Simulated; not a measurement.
Results of a calculation; reference values are marked as such.
The protactinium ion Pa2+, 89 electrons, occupied as [Xe] 4f14 5d10 5f2 6s1.5 6p6 6d1 7p0.5 (fractional occupations, a model configuration).

Level of theory: Dirac Kohn-Sham, PW91, spin-unpolarised, spherical densities, finite nucleus; open shells fill j = l - 1/2 first; Fermi nuclear charge, rms radius 5.6995 fm (a radial shooting solver on a logarithmic mesh with Libxc functionals).

Energy parts (eV):
total: -742520.55
kinetic: 902890.79
electron-nucleus: -1908865.09
Hartree: 276261.62
exchange-correlation: -12807.87

Orbitals (lengths in bohr, moments of r in powers of bohr; r(90%) holds 90 % of the orbital's charge):
| orbital | occ. | eigenvalue (eV) | <r^4> | r(90%) |
|---|---|---|---|---|
| 1s1/2 | 2 | -112652.9 | 2.080e-07 | 0.0257 |
| 2s1/2 | 2 | -20966.47 | 0.00002838 | 0.0909 |
| 2p1/2 | 2 | -20231.13 | 0.00001625 | 0.0788 |
| 2p3/2 | 4 | -16605.30 | 0.00003016 | 0.0922 |
| 3s1/2 | 2 | -5283.751 | 0.001010 | 0.221 |
| 3p1/2 | 2 | -4944.951 | 0.0008570 | 0.213 |
| 3p3/2 | 4 | -4112.065 | 0.001345 | 0.238 |
| 3d3/2 | 4 | -3565.628 | 0.0008544 | 0.213 |
| 3d5/2 | 6 | -3395.611 | 0.0009728 | 0.220 |
| 4s1/2 | 2 | -1347.508 | 0.02065 | 0.467 |
| 4p1/2 | 2 | -1194.514 | 0.02107 | 0.470 |
| 4p3/2 | 4 | -978.6042 | 0.03182 | 0.521 |
| 4d3/2 | 4 | -732.2111 | 0.03370 | 0.531 |
| 4d5/2 | 6 | -692.3710 | 0.03781 | 0.546 |
| 4f5/2 | 6 | -368.8739 | 0.04147 | 0.559 |
| 4f7/2 | 8 | -358.6048 | 0.04387 | 0.567 |
| 5s1/2 | 2 | -308.6591 | 0.3819 | 0.965 |
| 5p1/2 | 2 | -249.7119 | 0.4623 | 1.01 |
| 5p3/2 | 4 | -199.4452 | 0.7049 | 1.13 |
| 5d3/2 | 4 | -112.8024 | 1.231 | 1.30 |
| 5d5/2 | 6 | -105.3800 | 1.398 | 1.34 |
| 5f5/2 | 2 | -17.8384 | 14.94 | 2.38 |
| 5f7/2 | 0 | -17.0813 | 16.71 | 2.45 |
| 6s1/2 | 1.5 | -60.6958 | 9.095 | 2.13 |
| 6p1/2 | 2 | -43.6442 | 14.51 | 2.40 |
| 6p3/2 | 4 | -35.1882 | 23.69 | 2.72 |
| 6d3/2 | 1 | -15.8205 | 102.9 | 3.94 |
| 6d5/2 | 0 | -15.1102 | 118.8 | 4.09 |
| 6f5/2 | 0 | -4.9706 | 2908 | 9.06 |
| 6f7/2 | 0 | -4.9382 | 2988 | 9.12 |
| 7s1/2 | 0 | -15.5675 | 270.4 | 4.99 |
| 7p1/2 | 0.5 | -11.6872 | 528.1 | 5.93 |
| 7p3/2 | 0 | -10.3825 | 788.2 | 6.56 |

The highest occupied level is 7p1/2 at -11.687 eV. The configuration is held as typed, so some empty levels lie below it. The electron density at the nucleus is 5.723e+06 e/bohr^3. Summed over all electrons, <r^2> = 68.72 bohr^2, which gives a Langevin (diamagnetic) susceptibility term of -54.4 x 10^-6 cm^3/mol. The density falls to 0.001 e/bohr^3 at r = 4.43 bohr.

The calculation behind this took 0.31 s of wall time on one thread (processor not recorded).
